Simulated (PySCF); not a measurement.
Working out the ionisation energy of Pd²⁺

Pd²⁺ [Kr] 4d8 (3F) → Pd³⁺ [Kr] 4d7 (4F). Calculation: PySCF 2.14, in x2c-TZVPPall with one added diffuse shell each of s, p, d, f type (9s7p7d3f1g, 95 functions); scalar relativity by spin-free X2C-1e. Frozen: [Kr]. Energies in hartree (1 hartree = 27.21139 eV):

```json
{"part": "UHF", "Pd²⁺ (lower)": "-5041.871070", "Pd³⁺ (upper)": "-5040.726890"}
{"part": "CCSD correlation", "Pd²⁺ (lower)": "-0.210008", "Pd³⁺ (upper)": "-0.156548"}
{"part": "(T)", "Pd²⁺ (lower)": "-0.005051", "Pd³⁺ (upper)": "-0.002718"}
```

**Question.** What does Hartree-Fock give?

**Answer.** (-5040.726890) − (-5041.871070) = 1.144180 hartree = 31.135 eV.

**Question.** What do CCSD and CCSD(T) give?

**Answer.** The CCSD correlation energies differ by 0.053460 hartree = 1.455 eV and the triples by 0.002333 hartree = 0.063 eV, so CCSD gives 32.590 eV and CCSD(T) 32.653 eV.

A first-order spin-orbit estimate adds -0.025 eV to CCSD(T) (valence), giving 32.628 eV against 32.93 eV (semi-empirical (NIST evaluation); NIST Atomic Spectra Database, ionization energies).

What remains against the reference includes basis incompleteness, the frozen core and higher excitations.
